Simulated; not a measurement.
Reactions of AlBr2Cl, SMILES `[Cl][Al]([Br])[Br]`.

Computed with an electronic-structure code on PBE0-D4/def2-TZVP structures; ΔE is electronic, products minus reactants. CCSD(T)/CBS adds triple-zeta CCSD(T) − MP2 to the extrapolated MP2 energy (def2 sets, frozen cores). This one scheme is used for every species, atoms too. DFT in def2-TZVPP. No spin–orbit coupling; open shells (•) take unrestricted orbitals. Spin–orbit coupling would lower the free atoms: a little for Al, Cl; clearly for Br. For Br outer-core shells are correlated without core-valence functions, so the limit isn't a true one: a few kJ/mol of doubt a bond, and 10 to 20 or more in all where bonds break to atoms. Scalar relativity is left out up to krypton. One conformer a species, not always the lowest.

```json
{"reaction": "`[Cl][Al]([Br])[Br]` + H₂O → `[OH][Al]([Br])[Br]` + HCl", "CCSD(T)/CBS(def2) (kJ/mol)": "24"}
{"reaction": "`[Cl][Al]([Br])[Br]` → Al• + 2 Br• + Cl•", "CCSD(T)/CBS(def2) (kJ/mol)": "?"}
{"reaction": "`[Cl][Al]([Br])[Br]` + CH₄ → `[CH3][Al]([Br])[Br]` + HCl", "CCSD(T)/CBS(def2) (kJ/mol)": "151"}
{"reaction": "`[Cl][Al]([Br])[Br]` + H–F → `[F][Al]([Cl])[Br]` + HBr", "CCSD(T)/CBS(def2) (kJ/mol)": "-17"}
{"reaction": "`[Cl][Al]([Br])[Br]` + NH₃ → `[NH2][Al]([Cl])[Br]` + HBr", "CCSD(T)/CBS(def2) (kJ/mol)": "61"}
{"reaction": "`[Cl][Al]([Br])[Br]` + HCl → `[Cl][Al]([Cl])[Br]` + HBr", "CCSD(T)/CBS(def2) (kJ/mol)": "2"}
{"reaction": "`[Cl][Al]([Br])[Br]` + NH₃ → `[NH2][Al]([Br])[Br]` + HCl", "CCSD(T)/CBS(def2) (kJ/mol)": "60"}
{"reaction": "`[Cl][Al]([Br])[Br]` + `CCC(O)Cl` → `C[CH2][Al]([Cl])[Br]` + `OC(Cl)Br`", "CCSD(T)/CBS(def2) (kJ/mol)": "?"}
{"reaction": "`[Cl][Al]([Br])[Br]` + HBr → `[Br][Al]([Br])[Br]` + HCl", "CCSD(T)/CBS(def2) (kJ/mol)": "-2"}
{"reaction": "`[Cl][Al]([Br])[Br]` → `[Br][Al][Br]`• + Cl•", "CCSD(T)/CBS(def2) (kJ/mol)": "?"}
```

Problem. Fill in the missing values. (Estimate.)

Solution. The program gave: `[Cl][Al]([Br])[Br]` → Al• + 2 Br• + Cl•: +1205.0 kJ/mol; `[Cl][Al]([Br])[Br]` + `CCC(O)Cl` → `C[CH2][Al]([Cl])[Br]` + `OC(Cl)Br`: +198.7 kJ/mol; `[Cl][Al]([Br])[Br]` → `[Br][Al][Br]`• + Cl•: +490.7 kJ/mol.

Largest T1 diagnostic: 0.018, for Al•.

Wall-clock times of runs on species here (2 to 12 atoms): PBE0-D4/def2-TZVPP single point (18 runs), 0.15 to 13 s each on 2 to 4 threads; PBE0-D4/def2-TZVP relaxation (18 runs), 0.65 s to 2 min each on 2 to 4 threads; CCSD(T)/def2-TZVPP single point (18 runs), 0.25 s to 7.7 min each on 2 to 4 threads, plus one NVIDIA H100 GPU for one of the runs; PBE0-D4/def2-TZVP vibrational analysis (18 runs), 0.8 s to 5.9 min each on 2 to 4 threads. They ran on various AMD EPYC and Arm Neoverse processors (where recorded). Some hosts and some GPUs were shared, so the times are rough. The program was a development build.
